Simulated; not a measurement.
`NBCN` + H–F → `NCBF` + NH₃  (ligand exchange at a B–N bond)

Isolated molecules relaxed with PBE0-D4/def2-TZVP; ΔE leaves out vibrations. CCSD(T)/CBS is the MP2 limit (def2-TZVPP, def2-QZVPP) plus CCSD(T) − MP2 in def2-TZVPP, frozen cores. This one scheme is used for every species. DFT in def2-TZVPP. B3LYP here is the variant with VWN-RPA as its local correlation; programs differ in this. HSE06 is defined as in plane-wave codes. Each species was taken in one conformer, which may not be the lowest.

```json
{"level": "B3LYP-D4", "ΔE (kcal/mol)": "-4.5", "difference from CCSD(T)/CBS": "-1.2"}
{"level": "r2SCANh-D4", "ΔE (kcal/mol)": "-4.8", "difference from CCSD(T)/CBS": "-1.5"}
{"level": "HSE06-D4", "ΔE (kcal/mol)": "-3.2", "difference from CCSD(T)/CBS": "0.1"}
{"level": "CAM-B3LYP-D4", "ΔE (kcal/mol)": "-4.9", "difference from CCSD(T)/CBS": "-1.6"}
{"level": "ωB97X-V", "ΔE (kcal/mol)": "-4.9", "difference from CCSD(T)/CBS": "-1.6"}
{"level": "B2PLYP", "ΔE (kcal/mol)": "-4.8", "difference from CCSD(T)/CBS": "-1.5"}
{"level": "PBE", "ΔE (kcal/mol)": "-3.9", "difference from CCSD(T)/CBS": "-0.6"}
{"level": "BLYP", "ΔE (kcal/mol)": "-5.8", "difference from CCSD(T)/CBS": "-2.5"}
{"level": "MP2/def2-SVP", "ΔE (kcal/mol)": "-4.4", "difference from CCSD(T)/CBS": "-1.1"}
{"level": "HF/def2-TZVPP", "ΔE (kcal/mol)": "-7.9", "difference from CCSD(T)/CBS": "-4.6"}
{"level": "CCSD(T)/CBS", "ΔE (kcal/mol)": "-3.3", "difference from CCSD(T)/CBS": "0"}
```

Largest T1 diagnostic among the species: 0.011.

At CCSD(T), def2-SVP lies −1.4 kcal/mol from the extrapolated value and def2-TZVPP −0.5 kcal/mol. Leaving LDA and LC-ωPBE aside and taking each functional with its dispersion term where it has one, the values, not all of them listed here, spread over 3.7 kcal/mol, from B97M-V to revPBE-D4. LDA lies +1.7 kcal/mol from PBE without D4. The D4 term adds +0.9 kcal/mol with B3LYP and +0.5 kcal/mol with PBE0; it sums over pairs of atoms, weighted by their polarisabilities, and B3LYP, whose exchange is more repulsive, gets the larger term.

CCSD(T)/CBS has its own doubt, a few kJ/mol and more with outer-core shells, so smaller differences from it don't rank the levels.

Wall-clock times of runs on species here (2 to 11 atoms): revPBE-D4/def2-TZVPP single point (4 runs), 0.15 to 2.8 s each; CAM-B3LYP-D4/def2-TZVPP single point (4 runs), 0.2 to 4.4 s each; LC-wPBE/def2-TZVPP single point (3 runs), 0.75 to 4.1 s each; wB97X-V/def2-TZVPP single point (4 runs), 0.4 to 9 s each; PBE0-D4/def2-TZVP relaxation (4 runs), 0.76 to 65 s each; PBE0-D4/def2-TZVP vibrational analysis (4 runs), 1.2 s to 2.8 min each. They ran on 2 threads of various AMD EPYC, Arm Neoverse and Intel Xeon processors (where recorded). Some hosts were shared, and the program was a development build.
